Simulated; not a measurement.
Start from `F[C@H]1C[Si@H]1[SiH3]` and change one atom or group (the configuration at a centre changes too) to get `B[Si@@H]1C[C@H]1F`.

PBE0-D4/def2-TZVP geometries, multiplicity 1.

```tsv
property	`F[C@H]1C[Si@H]1[SiH3]`
LUMO energy (B3LYP/def2-TZVPP) / eV	-0.61
LUMO energy (ωB97M-V/def2-TZVPP) / eV	1.33
HOMO–LUMO gap (ωB97M-V/def2-TZVPP) / eV	10.44
HOMO–LUMO gap (PBE/def2-TZVPP) / eV	4.57
size of the dipole moment (B3LYP/def2-TZVPP) / D	1.63
size of the dipole moment (ωB97M-V/def2-TZVPP) / D	1.65
```

(1) What does the change do to each property? (Estimate.)

Answers

(1) Computed: 
```json
{"property": "LUMO energy (B3LYP/def2-TZVPP) / eV", "`B[Si@@H]1C[C@H]1F`": "-2.73", "shift": "-2.12"}
{"property": "LUMO energy (ωB97M-V/def2-TZVPP) / eV", "`B[Si@@H]1C[C@H]1F`": "-0.69", "shift": "-2.02"}
{"property": "HOMO–LUMO gap (ωB97M-V/def2-TZVPP) / eV", "`B[Si@@H]1C[C@H]1F`": "8.19", "shift": "-2.25"}
{"property": "HOMO–LUMO gap (PBE/def2-TZVPP) / eV", "`B[Si@@H]1C[C@H]1F`": "2.55", "shift": "-2.02"}
{"property": "size of the dipole moment (B3LYP/def2-TZVPP) / D", "`B[Si@@H]1C[C@H]1F`": "1.38", "shift": "-0.25"}
{"property": "size of the dipole moment (ωB97M-V/def2-TZVPP) / D", "`B[Si@@H]1C[C@H]1F`": "1.56", "shift": "-0.09"}
```

With PBE0 the HOMO rises by 0.08 eV and the LUMO falls by 2.13 eV, so the gap narrows by about 2.21 eV. PBE moves the HOMO by -0.12 eV and ωB97M-V by 0.23 eV. Dipoles are sizes alone; their direction can turn.

B3LYP here is the variant with VWN-RPA as its local correlation; programs differ in this.

Positive LUMOs are unbound, so they and the gaps depend on the basis.

Wall-clock times of runs on species here (11 to 12 atoms): PBE0-D4/def2-TZVPP single point (2 runs), 2.7 to 3.7 s each; wB97M-V/def2-TZVPP single point (2 runs), 11 to 14 s each; PBE0-D4/def2-TZVP relaxation (2 runs), 36 to 45 s each. They ran on 4 threads of Arm Neoverse V1. The hosts were shared with other jobs. The program was a development build.
